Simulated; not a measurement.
A set of 12 reactions (group exchange), with CCSD(T)/CBS values in kJ/mol:

```csv
reaction,ΔE
`C[O][Sn][CH3]` + CH₄ → `[CH3][Sn][CH3]` + CH₃OH,101.7
`[BH2][GeH2][CH2][SiH3]` + `ClCCCl` → `BCCCl` + `[SiH3][CH2][GeH2][Cl]`,-152.2
`CCCl` + `[NH2][MgH]` → `C[CH2][Mg][NH2]` + HCl,-26.4
`[SeH][SiH2][TeH]` + `CCl` → `ClC[SiH2][TeH]` + H₂Se,67.3
`[SiH3][InH2]` + `C=C=CO` → `C=C=C(O)[SiH3]` + `[InH3]`,29.0
`C[N](C)[GeH3]` + `C#[C][AlH2]` → `C#[C][AlH][GeH3]` + `CNC`,-31.6
`C#CCOC=O` + `[SiH3]Cl` → `O=COC[SiH2]Cl` + `C#C`,-16.4
`CS[SiH](F)[SiH3]` + `N[SiH3]` → `N[SiH2][SiH](F)[SiH3]` + CH₃SH,78.3
`SB(S)Br` + `COC(C)C` → `COB(S)S` + `CC(C)Br`,-65.8
`CSC(C)F` + `CBC=S` → `CBC(C)=S` + `CC(F)S`,-35.8
`OBO[SiH2][SiH3]` + `C=S` → `OBC=S` + `O[SiH2][SiH3]`,125.5
`N[CH](F)[SnH3]` + `C#C` → `C#C[CH](F)[SnH3]` + NH₃,-17.0
```

Isolated molecules relaxed with PBE0-D4/def2-TZVP; ΔE leaves out vibrations. CCSD(T)/CBS adds triple-zeta CCSD(T) − MP2 to the extrapolated MP2 energy (def2 sets, frozen cores). This one scheme is used for every species. DFT in def2-TZVPP. B3LYP here is the variant with VWN-RPA as its local correlation; programs differ in this. Elements past krypton have def2 core potentials. For Br, Ge, In, Mg, Se, Sn, Te outer-core shells are correlated without core-valence functions, which leaves a few kJ/mol of doubt a bond. Scalar relativity is left out up to krypton. One conformer a species, not always the lowest. Close contacts that the SMILES don't draw, and that count in the energies: S···B 2.24 Å in `CBC(C)=S`.

Q: Give the mean, mean absolute and largest difference (level minus CCSD(T)/CBS, kJ/mol) for: PBE-D4, PBE0-D4, B3LYP-D4, ωB97M-V, B2PLYP, r2SCAN, PBE0, B3LYP, HF/def2-TZVPP, SCS-MP2/def2-TZVPP, CCSD/def2-TZVPP, CCSD(T)/def2-TZVPP, HF/def2-QZVPP, MP2/CBS(def2). (Best estimate.)

A: the program gave:
```csv
level,mean,mean absolute,largest
PBE-D4,-0.9,6.4,-13.9
PBE0-D4,-1.2,5.6,-12.3
B3LYP-D4,0.3,3.9,10.2
ωB97M-V,-0.2,3.2,9.3
B2PLYP,0.5,2.9,6.6
r2SCAN,0.0,4.3,9.4
PBE0,-1.3,6.5,-16.1
B3LYP,0.1,4.3,-9.7
HF/def2-TZVPP,2.3,8.2,23.6
SCS-MP2/def2-TZVPP,0.9,4.0,10.7
CCSD/def2-TZVPP,-0.4,2.6,-6.9
CCSD(T)/def2-TZVPP,-0.3,2.0,-4.0
HF/def2-QZVPP,2.2,8.3,23.7
MP2/CBS(def2),0.2,4.2,10.9
```

The largest T1 diagnostic in the set is 0.019, for `CBC=S` (customary mark 0.02).

CCSD(T)/CBS is a level of theory with its own doubt, and the functionals carry their triple-zeta basis error, so these figures describe this set and don't rank the functionals.

Wall times of runs on species here (2 to 15 atoms): PBE-D4/def2-TZVPP single point (47 runs), 0.25 to 7 s each on 2 to 4 threads; B97M-V/def2-TZVPP single point (34 runs), 0.7 to 18 s each on 2 to 4 threads; PBE0-D4/def2-TZVP relaxation (47 runs), 0.65 to 81 s each on 2 to 4 threads, plus one NVIDIA H100 GPU for 3 of the runs; PBE0-D4/def2-TZVP vibrational analysis (34 runs), 1.5 s to 4.7 min each on 2 to 4 threads, plus one NVIDIA H100 GPU for one of the runs. They ran on various AMD EPYC, Arm Neoverse and Intel Xeon processors (where recorded). Some hosts and some GPUs were shared, and the program was a development build.
